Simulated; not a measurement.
Reactions of C4H5FO, SMILES `OC(F)C1C=C1`.

Computed with an electronic-structure code on PBE0-D4/def2-TZVP structures; ΔE is electronic, products minus reactants. CBS: MP2 limit from def2 TZ/QZ plus the TZ coupled-cluster correction, frozen cores. This one scheme is used for every species, atoms too. Functionals use def2-TZVPP. No spin–orbit coupling; open shells (•) take unrestricted orbitals. Spin–orbit coupling would lower the free atoms: a little for C, F, O. def2 core potentials past Kr. For I outer-core shells are correlated without core-valence functions, so the limit isn't a true one: a few kJ/mol of doubt a bond, and 10 to 20 or more in all where bonds break to atoms. One conformer a species, not always the lowest.

| reaction | PBE0-D4 (kcal/mol) | CCSD(T)/CBS(def2) (kcal/mol) |
| --- | --- | --- |
| `OC(F)C1C=C1` + H–F → `OC(F)F` + `C1=CC1` | 1.0 | 3.8 |
| `OC(F)C1C=C1` + H₂O → `OC1C=C1` + `OCF` | 10.9 | 13.0 |
| `OC(F)C1C=C1` + HI → `IC1C=C1` + `OCF` | 3.3 | 3.3 |
| `OC(F)C1C=C1` → `COC1=C(F)C1` | 23.6 | 27.9 |
| `OC(F)C1C=C1` → 4 C• + F• + 5 H• + O• | 1107.0 | 1093.5 |
| `OC(F)C1C=C1` + `[SiH3]S` → `OC(F)S[SiH3]` + `C1=CC1` | 6.8 | 7.7 |
| `OC(F)C1C=C1` → `C#COC(C)F` | 2.0 | -0.5 |
| `OC(F)C1C=C1` → `[CH]F` + `OC1C=C1` | 102.1 | 96.8 |

Largest T1 diagnostic: 0.018, for `[CH]F`.

Wall-clock times of runs on species here (2 to 11 atoms): PBE0-D4/def2-TZVPP single point (14 runs), 0.15 to 4.6 s each; PBE0-D4/def2-TZVP vibrational analysis (11 runs), 0.8 s to 2.7 min each. They ran on 2 to 4 threads of various AMD EPYC, Arm Neoverse and Intel Xeon processors (where recorded). Some hosts were shared, and the program was a development build.
